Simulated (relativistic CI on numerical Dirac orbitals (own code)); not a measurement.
Method of calculation: Dirac-Coulomb-Breit CI, orbitals from a KLI potential per configuration, a model potential for QED, unscaled Slater integrals (own radial code, finite nucleus).

The strongest absorption lines from the ground level of an ion, among the configurations computed and to levels below about 531 eV (vacuum wavelength in Å, gf): 28.817 (0.47), 29.122 (0.29), 29.165 (2.4), 35.411 (0.25).

Which ion is it?
A. Ra⁴⁸⁺
B. Hs⁶⁸⁺
C. Cf⁵⁸⁺
D. Lr⁶³⁺

C. Cf⁵⁸⁺ has 40 electrons and the ground level 4s2 4p6 4d4 3P_0; the strongest line goes to 4s2 4p6 4d3 4f 3D°_1. The pattern of lines fixes the number of electrons, and along that sequence the line energies rise steadily with the charge (about as its square where n changes within one kind of shell, about linearly where n is kept but much faster in heavy ions where fine structure, which grows about as Z⁴, sets the gap, and irregularly where shells cross), which fixes Z. Configurations outside the model, such as inner-shell arrays, can give stronger lines. At this charge energies of transitions that change n are usually good to better than 1 %, and those within a shell (Δn = 0) to a few per cent.

LS names give the leading component of a level, which can be under half, so a name can repeat, a term be missing and a line seem to break the LS rules.

Run time: the run behind this needed 1.3 s on one thread of Intel Xeon 6975P-C (Granite Rapids). The host was shared with other jobs.
